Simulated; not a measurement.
def2 core potentials replace the inner electrons of Sn.

Species: (CF3CH2Sn)4O6 (charge 0, multiplicity 1).

Level of theory: PBE0-D3(BJ)/def2-SVP run with an electronic-structure code. No frequencies were computed at this level.

Input:
```yaml
crystal:
  periodic: [false, false, false]
  atoms:
    - { symbol: Sn, position_ang: [1.260578, 1.178608, 1.214172] }
    - { symbol: Sn, position_ang: [1.083387, -1.024674, -1.358489] }
    - { symbol: Sn, position_ang: [-1.346191, 1.32417, -0.961854] }
    - { symbol: Sn, position_ang: [-1.104265, -1.253692, 1.224903] }
    - { symbol: O, position_ang: [2.121311, 0.127918, -0.125822] }
    - { symbol: O, position_ang: [-0.103963, 2.19894, 0.166034] }
    - { symbol: O, position_ang: [0.183714, -0.099493, 2.154097] }
    - { symbol: O, position_ang: [-2.167061, 0.029227, 0.201421] }
    - { symbol: O, position_ang: [-0.040724, -2.091708, -0.111426] }
    - { symbol: O, position_ang: [-0.152184, 0.176613, -2.119825] }
    - { symbol: C, position_ang: [2.258797, 2.666614, 2.378965] }
    - { symbol: C, position_ang: [3.551471, 2.055396, 2.809338] }
    - { symbol: F, position_ang: [4.341334, 1.764723, 1.776762] }
    - { symbol: F, position_ang: [4.246509, 2.871335, 3.608156] }
    - { symbol: F, position_ang: [3.369445, 0.920056, 3.487522] }
    - { symbol: H, position_ang: [1.643793, 2.906933, 3.242769] }
    - { symbol: H, position_ang: [2.431629, 3.545639, 1.763553] }
    - { symbol: C, position_ang: [2.439177, -2.37839, -2.312016] }
    - { symbol: C, position_ang: [2.269177, -2.160704, -3.779804] }
    - { symbol: F, position_ang: [2.541379, -0.90383, -4.135924] }
    - { symbol: F, position_ang: [3.074923, -2.94731, -4.498309] }
    - { symbol: F, position_ang: [1.023601, -2.413228, -4.184606] }
    - { symbol: H, position_ang: [2.167901, -3.395118, -2.036378] }
    - { symbol: H, position_ang: [3.45214, -2.134983, -1.998922] }
    - { symbol: C, position_ang: [-2.626892, 2.288028, -2.375679] }
    - { symbol: C, position_ang: [-3.241538, 3.438519, -1.649525] }
    - { symbol: F, position_ang: [-2.331933, 4.330274, -1.255955] }
    - { symbol: F, position_ang: [-4.122049, 4.096817, -2.408836] }
    - { symbol: F, position_ang: [-3.896642, 3.049727, -0.552995] }
    - { symbol: H, position_ang: [-3.390252, 1.581619, -2.693007] }
    - { symbol: H, position_ang: [-2.034718, 2.632899, -3.219325] }
    - { symbol: C, position_ang: [-2.319594, -2.243947, 2.678464] }
    - { symbol: C, position_ang: [-2.340057, -3.685455, 2.288318] }
    - { symbol: F, position_ang: [-1.122447, -4.227882, 2.302973] }
    - { symbol: F, position_ang: [-3.095497, -4.414199, 3.11631] }
    - { symbol: F, position_ang: [-2.830536, -3.867368, 1.061655] }
    - { symbol: H, position_ang: [-3.3216, -1.823457, 2.642249] }
    - { symbol: H, position_ang: [-1.871822, -2.118617, 3.661034] }
basis:
  gaussian: { orbitals: def2-svp }
hamiltonian:
  xc: pbe0
  dispersion: d3bj
relax:
  max_steps: 150
  f_tol: 0.02
scf:
  lower_state_search: "off"
```

Output:

```
[...]
5767 factors; integrals over basis functions are off by at most 3.5e-4 eV
mean field -76549.95524955 eV, -2813.1589679976 hartree, gradient 5.0e-6 eV, S^2 0.000000; 0 other end points of the search recorded, 0 dependent functions left out
reference -76549.95530049 eV, -2813.1589698698 hartree; 150, 150 occupied and 358, 358 virtual orbitals, 5767 factors
relax step   6: F+E_penalty+E_count = -76551.23245670 eV  Δ(F+E_penalty+E_count) = -1.955e-3 eV  max|allowed force component| = 3.792e-2 eV/Å  Δτ_max = 0.0069 Å  (24 SCF iters, accepted)
these checks for a lower state are left out or cut short: stability, starts, cluster_reference, orbital_swaps, neighbouring_geometries, increment
5767 factors; integrals over basis functions are off by at most 3.5e-4 eV
mean field evaluation 64: about -76549.9573 eV, gradient 5.2e-6 eV
mean field -76549.95729908 eV, -2813.1590433165 hartree, gradient 5.2e-6 eV, S^2 0.000000; 0 other end points of the search recorded, 0 dependent functions left out
reference -76549.95735002 eV, -2813.1590451884 hartree; 150, 150 occupied and 358, 358 virtual orbitals, 5767 factors
relax step   7: F+E_penalty+E_count = -76551.23582309 eV  Δ(F+E_penalty+E_count) = -3.366e-3 eV  max|allowed force component| = 1.936e-2 eV/Å  Δτ_max = 0.0566 Å  (21 SCF iters, accepted)
these checks for a lower state are left out or cut short: stability, starts, cluster_reference, orbital_swaps, neighbouring_geometries, increment
5767 factors; integrals over basis functions are off by at most 3.6e-4 eV
mean field -76549.95615683 eV, -2813.1590013398 hartree, gradient 5.2e-6 eV, S^2 0.000000; 0 other end points of the search recorded, 0 dependent functions left out
reference -76549.95620774 eV, -2813.1590032106 hartree; 150, 150 occupied and 358, 358 virtual orbitals, 5767 factors
relax step   8: F+E_penalty+E_count = -76551.23732437 eV  Δ(F+E_penalty+E_count) = -1.501e-3 eV  max|allowed force component| = 5.948e-2 eV/Å  Δτ_max = 0.0893 Å  (21 SCF iters, accepted)
these checks for a lower state are left out or cut short: stability, starts, cluster_reference, orbital_swaps, neighbouring_geometries, increment
5767 factors; integrals over basis functions are off by at most 3.6e-4 eV
mean field -76549.95758906 eV, -2813.1590539731 hartree, gradient 5.0e-6 eV, S^2 0.000000; 0 other end points of the search recorded, 0 dependent functions left out
reference -76549.95763997 eV, -2813.1590558441 hartree; 150, 150 occupied and 358, 358 virtual orbitals, 5767 factors
relax step   9: F+E_penalty+E_count = -76551.23794969 eV  Δ(F+E_penalty+E_count) = -6.253e-4 eV  max|allowed force component| = 5.486e-2 eV/Å  Δτ_max = 0.0307 Å  (23 SCF iters, accepted)
these checks for a lower state are left out or cut short: stability, starts, cluster_reference, orbital_swaps, neighbouring_geometries, increment
5767 factors; integrals over basis functions are off by at most 3.6e-4 eV
mean field -76549.95890104 eV, -2813.1591021873 hartree, gradient 5.0e-6 eV, S^2 0.000000; 0 other end points of the search recorded, 0 dependent functions left out
reference -76549.95895192 eV, -2813.1591040572 hartree; 150, 150 occupied and 358, 358 virtual orbitals, 5767 factors
relax step  10: F+E_penalty+E_count = -76551.23917193 eV  Δ(F+E_penalty+E_count) = -1.222e-3 eV  max|allowed force component| = 3.130e-2 eV/Å  Δτ_max = 0.0394 Å  (22 SCF iters, accepted)
these checks for a lower state are left out or cut short: stability, starts, cluster_reference, orbital_swaps, neighbouring_geometries, increment
5767 factors; integrals over basis functions are off by at most 3.6e-4 eV
mean field -76549.95993626 eV, -2813.1591402310 hartree, gradient 5.3e-6 eV, S^2 0.000000; 0 other end points of the search recorded, 0 dependent functions left out
reference -76549.95998713 eV, -2813.1591421006 hartree; 150, 150 occupied and 358, 358 virtual orbitals, 5767 factors
relax step  11: F+E_penalty+E_count = -76551.23995370 eV  Δ(F+E_penalty+E_count) = -7.818e-4 eV  max|allowed force component| = 1.430e-1 eV/Å  Δτ_max = 0.1412 Å  (20 SCF iters, accepted)
these checks for a lower state are left out or cut short: stability, starts, cluster_reference, orbital_swaps, neighbouring_geometries, increment
5767 factors; integrals over basis functions are off by at most 3.6e-4 eV
mean field evaluation 96: about -76549.9613 eV, gradient 5.1e-4 eV
mean field -76549.96132243 eV, -2813.1591911719 hartree, gradient 5.0e-6 eV, S^2 0.000000; 0 other end points of the search recorded, 0 dependent functions left out
reference -76549.96137329 eV, -2813.1591930410 hartree; 150, 150 occupied and 358, 358 virtual orbitals, 5767 factors
relax step  12: F+E_penalty+E_count = -76551.24134284 eV  Δ(F+E_penalty+E_count) = -1.389e-3 eV  max|allowed force component| = 7.187e-2 eV/Å  Δτ_max = 0.0114 Å  (23 SCF iters, accepted)
these checks for a lower state are left out or cut short: stability, starts, cluster_reference, orbital_swaps, neighbouring_geometries, increment
5767 factors; integrals over basis functions are off by at most 3.6e-4 eV
mean field -76549.96202757 eV, -2813.1592170852 hartree, gradient 4.9e-6 eV, S^2 0.000000; 0 other end points of the search recorded, 0 dependent functions left out
reference -76549.96207846 eV, -2813.1592189555 hartree; 150, 150 occupied and 358, 358 virtual orbitals, 5767 factors
relax step  13: F+E_penalty+E_count = -76551.24220297 eV  Δ(F+E_penalty+E_count) = -8.601e-4 eV  max|allowed force component| = 1.437e-2 eV/Å  Δτ_max = 0.0252 Å  (22 SCF iters, accepted)
these checks for a lower state are left out or cut short: stability, starts, cluster_reference, orbital_swaps, neighbouring_geometries, increment
5767 factors; integrals over basis functions are off by at most 3.6e-4 eV
mean field -76549.96322673 eV, -2813.1592611535 hartree, gradient 5.0e-6 eV, S^2 0.000000; 0 other end points of the search recorded, 0 dependent functions left out
reference -76549.96327770 eV, -2813.1592630269 hartree; 150, 150 occupied and 358, 358 virtual orbitals, 5767 factors
relax step  14: F+E_penalty+E_count = -76551.24306188 eV  Δ(F+E_penalty+E_count) = -8.589e-4 eV  max|allowed force component| = 1.784e-2 eV/Å  Δτ_max = 0.0682 Å  (21 SCF iters, accepted)
these checks for a lower state are left out or cut short: stability, starts, cluster_reference, orbital_swaps, neighbouring_geometries, increment
5767 factors; integrals over basis functions are off by at most 3.6e-4 eV
mean field -76549.95829472 eV, -2813.1590799055 hartree, gradient 5.5e-6 eV, S^2 0.000000; 0 other end points of the search recorded, 0 dependent functions left out
reference -76549.95834586 eV, -2813.1590817848 hartree; 150, 150 occupied and 358, 358 virtual orbitals, 5767 factors
relax step  15: F+E_penalty+E_count = -76551.23772408 eV  Δ(F+E_penalty+E_count) = +5.338e-3 eV  max|allowed force component| = 2.826e-1 eV/Å  Δτ_max = 0.1915 Å  (21 SCF iters, rejected (line search))
these checks for a lower state are left out or cut short: stability, starts, cluster_reference, orbital_swaps, neighbouring_geometries, increment
5767 factors; integrals over basis functions are off by at most 3.6e-4 eV
mean field -76549.96387846 eV, -2813.1592851042 hartree, gradient 4.9e-6 eV, S^2 0.000000; 0 other end points of the search recorded, 0 dependent functions left out
reference -76549.96392955 eV, -2813.1592869819 hartree; 150, 150 occupied and 358, 358 virtual orbitals, 5767 factors
relax step  16: F+E_penalty+E_count = -76551.24374457 eV  Δ(F+E_penalty+E_count) = -6.827e-4 eV  max|allowed force component| = 4.590e-2 eV/Å  Δτ_max = 0.0773 Å  (21 SCF iters, accepted)
these checks for a lower state are left out or cut short: stability, starts, cluster_reference, orbital_swaps, neighbouring_geometries, increment
5767 factors; integrals over basis functions are off by at most 3.6e-4 eV
mean field evaluation 128: about -76549.6034 eV, gradient 3.4e0 eV
mean field -76549.96404939 eV, -2813.1592913858 hartree, gradient 5.0e-6 eV, S^2 0.000000; 0 other end points of the search recorded, 0 dependent functions left out
reference -76549.96410052 eV, -2813.1592932649 hartree; 150, 150 occupied and 358, 358 virtual orbitals, 5767 factors
relax step  17: F+E_penalty+E_count = -76551.24405365 eV  Δ(F+E_penalty+E_count) = -3.091e-4 eV  max|allowed force component| = 4.965e-2 eV/Å  Δτ_max = 0.0549 Å  (21 SCF iters, accepted)
these checks for a lower state are left out or cut short: stability, starts, cluster_reference, orbital_swaps, neighbouring_geometries, increment
5767 factors; integrals over basis functions are off by at most 3.6e-4 eV
mean field -76549.96452429 eV, -2813.1593088382 hartree, gradient 5.0e-6 eV, S^2 0.000000; 0 other end points of the search recorded, 0 dependent functions left out
reference -76549.96457545 eV, -2813.1593107182 hartree; 150, 150 occupied and 358, 358 virtual orbitals, 5767 factors
relax step  18: F+E_penalty+E_count = -76551.24441686 eV  Δ(F+E_penalty+E_count) = -3.632e-4 eV  max|allowed force component| = 2.801e-2 eV/Å  Δτ_max = 0.0259 Å  (22 SCF iters, accepted)
these checks for a lower state are left out or cut short: stability, starts, cluster_reference, orbital_swaps, neighbouring_geometries, increment
5767 factors; integrals over basis functions are off by at most 3.6e-4 eV
mean field -76549.96444743 eV, -2813.1593060134 hartree, gradient 5.0e-6 eV, S^2 0.000000; 0 other end points of the search recorded, 0 dependent functions left out
reference -76549.96449857 eV, -2813.1593078929 hartree; 150, 150 occupied and 358, 358 virtual orbitals, 5767 factors
relax step  19: F+E_penalty+E_count = -76551.24477968 eV  Δ(F+E_penalty+E_count) = -3.628e-4 eV  max|allowed force component| = 1.652e-2 eV/Å  Δτ_max = 0.0556 Å  (21 SCF iters, accepted)
Total energy: -76551.24483083 eV, -2813.2063592355 hartree
Atom 0 at     1.120176     1.263294     1.259455 Å, force     0.014655     0.013841     0.013375 eV/Å
Atom 1 at     1.123449    -1.104024    -1.167911 Å, force     0.012106    -0.011695    -0.016524 eV/Å
Atom 2 at    -1.368417     1.192888    -1.042836 Å, force    -0.014785     0.013720    -0.015231 eV/Å
Atom 3 at    -1.176799    -1.233480     1.320255 Å, force    -0.011269    -0.016211     0.012504 eV/Å
Atom 4 at     2.142167     0.122376     0.010268 Å, force    -0.003852    -0.000014     0.000487 eV/Å
Atom 5 at    -0.165193     2.249732     0.116673 Å, force    -0.001724    -0.004228     0.000761 eV/Å
Atom 6 at    -0.000018     0.014215     2.314059 Å, force    -0.001006    -0.000763    -0.003445 eV/Å
Atom 7 at    -2.295448    -0.065337     0.175074 Å, force     0.003442     0.000857     0.001476 eV/Å
Atom 8 at     0.021098    -2.189244     0.071851 Å, force     0.001168     0.003835    -0.000242 eV/Å
Atom 9 at    -0.162718     0.051227    -2.125912 Å, force     0.000883    -0.000396     0.004961 eV/Å
Atom 10 at     2.224222     2.601530     2.500788 Å, force     0.003928     0.000624     0.003184 eV/Å
Atom 11 at     3.659201     2.198143     2.683253 Å, force    -0.009620    -0.006352    -0.006717 eV/Å
Atom 12 at     4.334926     2.251566     1.533530 Å, force     0.000777     0.001109     0.001719 eV/Å
Atom 13 at     4.282502     2.998451     3.551978 Å, force     0.002020     0.001355     0.002763 eV/Å
Atom 14 at     3.755913     0.947586     3.152837 Å, force     0.003192     0.002800    -0.001214 eV/Å
Atom 15 at     1.720270     2.613547     3.476929 Å, force    -0.000650     0.000981    -0.001276 eV/Å
Atom 16 at     2.168763     3.604082     2.055927 Å, force    -0.001178    -0.000630    -0.000262 eV/Å
Atom 17 at     2.423972    -2.331385    -2.329847 Å, force     0.000100     0.000192    -0.000495 eV/Å
Atom 18 at     2.281874    -2.127903    -3.810656 Å, force    -0.001318     0.001332     0.003435 eV/Å
Atom 19 at     2.536134    -0.861401    -4.156133 Å, force    -0.000167    -0.000221    -0.000207 eV/Å
Atom 20 at     3.129451    -2.904689    -4.490464 Å, force     0.000576    -0.000082    -0.000749 eV/Å
Atom 21 at     1.047089    -2.422397    -4.228806 Å, force    -0.000227    -0.000397    -0.000305 eV/Å
Atom 22 at     2.202325    -3.376380    -2.074052 Å, force     0.000289     0.000108    -0.000053 eV/Å
Atom 23 at     3.450914    -2.094859    -2.019690 Å, force     0.000332    -0.000786    -0.000072 eV/Å
Atom 24 at    -2.730495     2.266274    -2.285125 Å, force    -0.006676     0.007539     0.001175 eV/Å
Atom 25 at    -3.034886     3.646758    -1.778351 Å, force     0.008762    -0.013257     0.004250 eV/Å
Atom 26 at    -1.955501     4.431162    -1.809772 Å, force    -0.002065     0.002168    -0.000445 eV/Å
Atom 27 at    -3.981183     4.237324    -2.512548 Å, force    -0.001539     0.002421    -0.002588 eV/Å
Atom 28 at    -3.474763     3.613428    -0.513413 Å, force     0.000077     0.004145    -0.000574 eV/Å
Atom 29 at    -3.656630     1.676137    -2.318444 Å, force     0.002811    -0.001113    -0.000347 eV/Å
Atom 30 at    -2.303874     2.321702    -3.295527 Å, force     0.001633    -0.002913     0.000403 eV/Å
Atom 31 at    -2.359908    -2.411188     2.649030 Å, force    -0.000781     0.001000     0.000406 eV/Å
Atom 32 at    -2.395751    -3.868615     2.289666 Å, force     0.002184     0.002908    -0.003190 eV/Å
Atom 33 at    -1.183856    -4.423772     2.370266 Å, force    -0.000106    -0.000615     0.001015 eV/Å
Atom 34 at    -3.202859    -4.550484     3.107129 Å, force    -0.001001    -0.000123    -0.000122 eV/Å
Atom 35 at    -2.844365    -4.051604     1.042341 Å, force     0.000136    -0.000441     0.000712 eV/Å
Atom 36 at    -3.377755    -1.999120     2.616500 Å, force    -0.000750    -0.000612     0.001429 eV/Å
Atom 37 at    -1.953726    -2.285540     3.661677 Å, force    -0.000355    -0.000085     0.000004 eV/Å
Dipole moment:    -0.224723     0.074822     0.273076 e Å
Checks for a lower state left out: stability, starts, cluster_reference, orbital_swaps, neighbouring_geometries, increment
```

Cost: roughly 90 core-minutes.
